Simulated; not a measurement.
A CCSD(T) single point on `[SiH3][CH]([SiH3])[GaH2]`.

```yaml
crystal:
  periodic: [false, false, false]
  atoms:
    - {symbol: Si, position_ang: [-0.723109, 1.397473, -0.654772]}
    - {symbol: C, position_ang: [-0.416973, -0.350878, -0.072457]}
    - {symbol: Si, position_ang: [1.186530, -1.006565, -0.765546]}
    - {symbol: Ga, position_ang: [-0.433418, -0.386910, 1.900260]}
    - {symbol: H, position_ang: [-1.118989, 1.429578, -2.088876]}
    - {symbol: H, position_ang: [-1.810916, 2.051241, 0.130798]}
    - {symbol: H, position_ang: [0.509320, 2.211905, -0.479791]}
    - {symbol: H, position_ang: [-1.237389, -0.987197, -0.422781]}
    - {symbol: H, position_ang: [1.242625, -0.872119, -2.248158]}
    - {symbol: H, position_ang: [2.332767, -0.255498, -0.186330]}
    - {symbol: H, position_ang: [1.362156, -2.447714, -0.430071]}
    - {symbol: H, position_ang: [-1.487855, -1.284834, 2.635173]}
    - {symbol: H, position_ang: [0.595262, 0.501538, 2.682552]}
basis:
  gaussian: {orbitals: def2-SVP}
correlation: {method: ccsd_t}
```

```sh
$ dft run in.yaml --threads 4 --pin off --events-out ev --progress --plain --max-ram 10444MiB
```

Output of the program, abridged:

```
Functional definition: HF
1262 factors; integrals over basis functions are off by at most 1.2e-3 eV
mean field evaluation 1: about -69216.4601 eV, gradient 2.6e1 eV
mean field evaluation 2: about -69216.4616 eV, gradient 2.6e1 eV
mean field evaluation 4: about -69218.8352 eV, gradient 3.6e0 eV
mean field evaluation 8: about -69218.8829 eV, gradient 1.9e-4 eV
mean field -69218.88294192 eV, -2543.7470298717 hartree, gradient 8.7e-7 eV, S^2 0.000000; 0 other end points of the search recorded, 0 dependent functions left out
20 core orbitals not correlated: weight in the atoms' cores, before any rotation towards them, 1.000 or more for the frozen orbitals, at most 0.000 for the correlated occupied ones
reference -69218.88294192 eV, -2543.7470298717 hartree; 17, 17 occupied and 90, 90 virtual orbitals, 1262 factors
second order -15.50773846 eV of doubles, -0.00000000 eV of singles
cycle   1  -16.24627505 eV  change   -7.4e-1 eV  update   1.1e-1
cycle   2  -16.90458287 eV  change   -6.6e-1 eV  update   3.4e-2
cycle   3  -17.00556567 eV  change   -1.0e-1 eV  update   1.5e-2
cycle   4  -17.00176833 eV  change    3.8e-3 eV  update   3.6e-3
cycle   5  -17.00060079 eV  change    1.2e-3 eV  update   1.2e-3
cycle   6  -17.00029535 eV  change    3.1e-4 eV  update   3.5e-4
cycle   7  -17.00020111 eV  change    9.4e-5 eV  update   1.1e-4
cycle   8  -17.00020435 eV  change   -3.2e-6 eV  update   4.0e-5
perturbative correction -0.52125136 eV, -0.0191556340 hartree
Total energy: -69236.40439763 eV, -2544.3909314923 hartree
```

It took 9.5 s on 4 threads of an Arm Neoverse V2 on a shared host, with 0.68 GiB of host memory at the peak.

The correlation energy is -17.521 eV, 3.0 % of it from (T); the T1 diagnostic reads 0.0114.
